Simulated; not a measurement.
Results of a calculation; reference values are marked as such.
Species: Sn+. Configuration: [Kr] 4d10 5s2 5p1 (the NIST ground configuration). Level of theory: scalar-relativistic Kohn-Sham, r2SCAN, spin-polarised, spherical densities, finite nucleus; open shells are filled with parallel spins first (spin-orbit coupling, left out, can overturn this in heavy ions); meta-GGA in the generalised Kohn-Sham scheme; Fermi nuclear charge, rms radius 4.6519 fm (a radial shooting solver on a logarithmic mesh with Libxc functionals).

Unscreened Slater integrals over Kohn-Sham orbitals (hartree). They are taken over the spin-up orbitals.

| integral | value |
|---|---|
| F0(5p,5p) | 0.31492 |
| F2(5p,5p) | 0.16916 |
| F0(5p,5s) | 0.34401 |
| G1(5p,5s) | 0.22427 |
| F0(5p,4d) | 0.39686 |
| F2(5p,4d) | 0.10216 |
| G1(5p,4d) | 0.035823 |
| G3(5p,4d) | 0.030900 |
| F0(5p,4p) | 0.40395 |
| F2(5p,4p) | 0.080514 |
| G0(5p,4p) | 0.014780 |
| G2(5p,4p) | 0.018711 |
| F0(5s,5s) | 0.38593 |
| F0(5s,4d) | 0.47486 |
| G2(5s,4d) | 0.063758 |
| F0(5s,4p) | 0.48682 |
| G1(5s,4p) | 0.029768 |
| F0(4d,4d) | 0.82670 |
| F2(4d,4d) | 0.41391 |
| F4(4d,4d) | 0.27209 |
| F0(4d,4p) | 0.90699 |
| F2(4d,4p) | 0.45435 |
| G1(4d,4p) | 0.57591 |
| G3(4d,4p) | 0.35413 |
| F0(4p,4p) | 1.0140 |
| F2(4p,4p) | 0.53277 |

Derived for the open shells (J is the average intra-shell exchange parameter used in DFT+U). 5p: J = F2/5 = 0.03383 hartree.

The run behind this needed 0.28 s of wall time on one thread (processor not recorded).
